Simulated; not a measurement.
Harmonic frequencies (cm⁻¹) at PBE0-D4/def2-TZVP from the program: 45, 76, 189, 247, 392, 525, 574, 631, 712, 737, 835, 887, 930, 936, 956, 963, 998, 1209, 2217, 2223, 2245, 2254, 2270, 3599.

Each molecule was computed in one conformer, which needn't be the lowest.

Task: Which molecule is it?
A. `Cl[SiH2][NH][GeH3]`
B. `N[SiH2][SiH2]Cl`
C. `[SiH3]N[SiH2]Cl`
D. `N[SiH]([SiH3])Cl`

Result: C.

Wall-clock times of runs on species here: PBE0-D4/def2-TZVP vibrational analysis (4 runs), 1.9 to 3.4 min each. They ran on 2 to 4 threads of Arm Neoverse V1 (where recorded). Some shared hosts; development build.
